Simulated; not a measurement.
Tetracene (C18H12). Charge 0, multiplicity 1. Geometry PBE-D4/def2-SVP, basis def2-TZVP.

```
run  HOMO (eV)  LUMO (eV)
  A      -7.33      -0.71
  B      -4.72      -3.00
  C      -5.32      -2.39
  D      -4.64      -3.04
```

LC-ωPBE has ω = 0.4 bohr⁻¹. Single mean-field runs in def2-TZVP are fitted with def2-universal-jkfit.

**Question.** The runs used LC-ωPBE, PBE, PBE0, r2SCAN. Estimate which is which.

**Answer.** A LC-ωPBE (range-separated); B r2SCAN (0 % exact exchange); C PBE0 (25 % exact exchange); D PBE (0 % exact exchange). Exact exchange lowers occupied and raises empty levels; among semilocal functionals meta-GGAs tend to open the gap a little, and such runs are hard to tell apart. The gap grows from 1.59 eV (PBE) to 6.62 eV (LC-ωPBE).

Timing: 4 timed runs behind this (inputs of 30 atoms) took 11 to 26 s of wall time each, on 8 threads of Intel Xeon Platinum 8259CL. The hosts were shared, so the times are rough. The program was a development build.
